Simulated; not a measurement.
Reaction (redistribution): `BN[SiH2]C` + `[SiH3][GaH][Cl]` → `BN[SiH2]Cl` + `[CH3][GaH][SiH3]`

Program: an electronic-structure code. Geometries: PBE0-D4/def2-TZVP. ΔE: electronic, gas phase. CBS: MP2 limit from def2 TZ/QZ plus the TZ coupled-cluster correction, frozen cores. This one scheme is used for every species. DFT in def2-TZVPP. For Ga outer-core shells are correlated without core-valence functions, which leaves a few kJ/mol of doubt a bond. Scalar relativity is left out up to krypton. One conformer a species, not always the lowest.

```tsv
level	ΔE (eV)
r2SCAN-D4	0.47
r2SCANh-D4	0.47
CAM-B3LYP-D4	0.47
PBE-QIDH	0.45
```

(1) What does CCSD(T)/CBS give? (An estimate is asked.)

Largest T1 diagnostic among the species: 0.013.

## Answers

(1) Computed: +0.42 eV. The listed levels differ from it by 0.05, 0.05, 0.05, 0.03 eV.

In def2-TZVPP, CCSD(T) changes the Hartree–Fock value by −0.11 eV (the triples alone add −0.01 eV) and MP2 changes it by −0.14 eV. Leaving LDA and LC-ωPBE aside and taking each functional with its dispersion term where it has one, the values, not all of them listed here, spread over 0.05 eV, from revPBE-D4 to BHLYP-D4.

CCSD(T)/CBS has its own doubt, a few kJ/mol and more with outer-core shells, so smaller differences from it don't rank the levels.

Wall times of runs on species here (7 to 12 atoms): revPBE-D4/def2-TZVPP single point (4 runs), 1.3 to 4.3 s each; PBE0-D4/def2-TZVP vibrational analysis (4 runs), 60 s to 3.8 min each. They ran on 2 threads of AMD EPYC 7R13 (where recorded). Some hosts were shared, so the times are rough. The program was a development build.
